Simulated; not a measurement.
M(CO)Cl with several metals: PBE0-D4/def2-TZVP single points on relaxed structures, gas phase. Core potentials for Ag, Au, no spin–orbit coupling. Binding counts from free atoms in the multiplicity of their measured ground term, without zero-point energy. Names give formal oxidation states. The structures are stationary points that may keep the symmetry of their start. Remarks come from the PBE and PBE0 runs and from stability tests at other levels; not every state was tested. HOMO above LUMO (over both spins in singlets and doublets, within one spin in higher multiplets; at PBE or PBE0), or a gap under 0.15 eV within one spin, warns that the state may not be the lowest or that an electron is smeared out.

| species | atoms | state | geometry | HOMO (eV) | LUMO (eV) | gap (eV) | vertical IE (eV) | vertical triplet (eV) | binding per atom (eV) | point group (within 0.1 Å) | remarks |
| --- | --- | --- | --- | --- | --- | --- | --- | --- | --- | --- | --- |
| Cu(CO)Cl (CuCClO) | 4 | singlet | r2SCAN-D4/def2-TZVP | -7.88 | -2.58 | 5.30 | 10.22 | 4.01 | 4.11 | C∞v | gap within one spin near zero at PBE or PBE0 (+1 doublet) |
| Au(CO)Cl (AuCClO) | 4 | singlet | PBE-D4/def2-TZVP | -8.27 | -2.43 | 5.84 | 10.53 | 4.89 | 4.06 | C∞v | gap within one spin near zero at PBE or PBE0 (+1 doublet), gap within one spin near zero at PBE or PBE0 (triplet) |

(1) Estimate the rows for Ag(CO)Cl (AgCClO) (singlet, PBE-D4/def2-TZVP geometry).

(1) 
| species | atoms | state | geometry | HOMO (eV) | LUMO (eV) | gap (eV) | vertical IE (eV) | vertical triplet (eV) | binding per atom (eV) | point group (within 0.1 Å) | remarks |
| --- | --- | --- | --- | --- | --- | --- | --- | --- | --- | --- | --- |
| Ag(CO)Cl (AgCClO) | 4 | singlet | PBE-D4/def2-TZVP | -7.73 | -2.69 | 5.04 | 10.08 | 4.57 | 3.86 | C∞v | gap within one spin near zero at PBE or PBE0 (+1 doublet), gap within one spin near zero at PBE or PBE0 (triplet) |

The gap (eV) runs from 5.04 (Ag(CO)Cl) to 5.84 (Au(CO)Cl). The vertical IE (eV) runs from 10.08 (Ag(CO)Cl) to 10.53 (Au(CO)Cl). The vertical triplet (eV) runs from 4.01 (Cu(CO)Cl) to 4.89 (Au(CO)Cl).

Wall times with 4 atoms in the input, where recorded: PBE-D4/def2-TZVP relaxation (2 runs), 3.3 to 3.7 s each; r2SCAN-D4/def2-TZVP relaxation, 8 s; PBE0-D4/def2-TZVP single point (9 runs), 0.85 to 18 s each. They ran on 4 threads of various Arm Neoverse and Intel Xeon processors. Launch command: `dft run in.yaml --threads 4 --pin off --events-out ev --progress --plain --max-ram 3916MiB`. Each time covers all that its run computed. The hosts were shared, and the program was a development build.
